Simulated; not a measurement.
Results of a calculation; reference values are marked as such.
All-electron atom: neutral hydrogen in 1s0.5 2s0.5 (fractional occupations, a model configuration).

Level of theory: non-relativistic Kohn-Sham, XLYP, spin-polarised, spherical densities, point nucleus; open shells are filled with parallel spins first (a radial shooting solver on a logarithmic mesh with Libxc functionals).

Energy parts (eV):
total: -9.206
kinetic: 9.206
electron-nucleus: -17.604
Hartree: 3.965
exchange-correlation: -4.774

Orbitals (lengths in bohr, moments of r in powers of bohr; r(max) is where P^2 peaks; r(90%) holds 90 % of the orbital's charge):
orbital,occ.,eigenvalue (eV),r(max),<r^2>,<1/r>,r(90%)
1s up,0.5,-11.6078,0.9052,2.524,1.098,2.44
2s up,0.5,-1.2852,5.915,57.99,0.1961,10.8
2p up,0,-0.9140,5.718,59.82,0.1804,11.3

The highest occupied level is 2s up at -1.285 eV. Spin moment in Bohr magnetons: 1. The electron density at the nucleus is 0.2182 e/bohr^3. Virial ratio -V/T = 2.00000. The density falls to 0.001 e/bohr^3 at r = 2.47 bohr. Summed over all electrons, <r^2> = 30.25 bohr^2, which gives a Langevin (diamagnetic) susceptibility term of -24 x 10^-6 cm^3/mol.

The calculation behind this took 0.15 s of wall time on one thread (processor not recorded).
